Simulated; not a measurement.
Results of a calculation; reference values are marked as such.
All-electron atom: the argon ion Ar4+ in [Ne] 3s2 3p2 (the NIST ground configuration). Level of theory: scalar-relativistic Kohn-Sham, SCAN, spin-polarised, spherical densities, finite nucleus; open shells are filled with parallel spins first; meta-GGA in the generalised Kohn-Sham scheme; Fermi nuclear charge, rms radius 3.4274 fm (a radial shooting solver on a logarithmic mesh with Libxc functionals).

Local quantities along the radius. ELF = 1/(1 + alpha^2) is the electron localisation function; alpha = (tau - tau_W)/tau_unif compares the Pauli kinetic energy density with that of the uniform gas (summed over spins). tau is taken from the large components.

r (bohr)    ELF    alpha
0.003528  1.000  0.01167
0.003977  1.000  0.01184
0.004485  1.000  0.01207
0.005016  1.000  0.01232
0.005656  1.000  0.01266
0.006326  1.000  0.01303
0.007132  1.000  0.01351
0.008042  1.000  0.01409
0.008995  1.000  0.01473
0.01014   1.000  0.01555
0.01143   1.000  0.01654
0.01279   1.000  0.01767
0.01442   1.000  0.01913
0.01626   1.000  0.02093
0.01819   0.999  0.02302
0.0205    0.999  0.02582
0.02293   0.999  0.02913
0.02586   0.999  0.03369
0.02916   0.998  0.03971
0.03261   0.998  0.04718
0.03677   0.997  0.05804
0.04146   0.995  0.07327
0.04637   0.991  0.09340
0.05228   0.985   0.1247
0.05895   0.971   0.1719
0.06593   0.946   0.2384
0.07434   0.892   0.3477
0.08315   0.798   0.5027
0.09375   0.641   0.7490
0.1057    0.452    1.100
0.1182    0.323    1.448
0.1333    0.248    1.743
0.1503    0.240    1.777
0.1681    0.293    1.554
0.1895    0.409    1.202
0.212     0.552   0.9012
0.239     0.696   0.6613
0.2695    0.788   0.5181
0.3015    0.837   0.4407
0.3399    0.861   0.4016
0.3832    0.861   0.4023
0.4286    0.833   0.4480
0.4833    0.747   0.5826
0.5449    0.538   0.9258
0.6095    0.285    1.582
0.6872    0.130    2.585
0.7686    0.108    2.870
0.8667    0.206    1.960
0.9771    0.494    1.012
1.093     0.738   0.5955
1.232     0.865   0.3942
1.389     0.893   0.3465
1.554     0.883   0.3646
1.752     0.837   0.4407
1.976     0.737   0.5974
2.21      0.560   0.8871
2.491     0.315    1.476
2.787     0.122    2.686
3.142     0.029    5.738
3.543     0.005    14.00
3.963     0.001    36.74
4.468     0.000    120.8

On this mesh the ELF has minima near r = 0.15, 0.77 bohr, which separate the shells, and maxima near 0.34 (0.86), 1.4 (0.89).

Timing: the run behind this needed 0.31 s of wall time on one thread of Intel Xeon Platinum 8559C. The host was shared with other jobs.
